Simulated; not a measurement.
Reaction (cleavage of the Al–Ge bond): `C[O][GeH2][AlH2]` + `O[SiH2][AlH2]` → `[AlH2][O][SiH2][AlH2]` + `C[O][GeH3]`

Computed with an electronic-structure code on PBE0-D4/def2-TZVP structures; ΔE is electronic, products minus reactants. CCSD(T)/CBS adds triple-zeta CCSD(T) − MP2 to the extrapolated MP2 energy (def2 sets, frozen cores). For Ge outer-core shells are correlated without core-valence functions, which leaves a few kJ/mol of doubt a bond. Scalar relativity is left out up to krypton. One conformer a species, not always the lowest.

```csv
species,HF/CBS(def2) energy (Eh)
`C[O][GeH2][AlH2]`,-2434.19815
`O[SiH2][AlH2]`,-608.72172
`[AlH2][O][SiH2][AlH2]`,-851.29098
`C[O][GeH3]`,-2191.69235
```

**Question.** Work out ΔE.

**Answer.** ΔE = (-851.29098) + (-2191.69235) − (-2434.19815) − (-608.72172) = -0.06346 Eh = -1.73 eV. CCSD(T)/CBS gives -1.47 eV.

Largest T1 diagnostic among the species: 0.013.

In def2-TZVPP, CCSD(T) changes the Hartree–Fock value by +0.20 eV (the triples alone add +0.02 eV) and MP2 changes it by +0.13 eV. From PBE to PBE0 (25 % exact exchange), in def2-TZVPP and without D4, ΔE moves by −0.07 eV.

Wall times of runs on species here (8 to 11 atoms): PBE0-D4/def2-TZVPP single point (4 runs), 1.7 to 4.2 s each on 2 to 4 threads; PBE0-D4/def2-TZVP vibrational analysis (3 runs), 64 s to 2.8 min each on 2 threads. They ran on various Arm Neoverse and Intel Xeon processors (where recorded). Some hosts were shared with other jobs. The program was a development build.
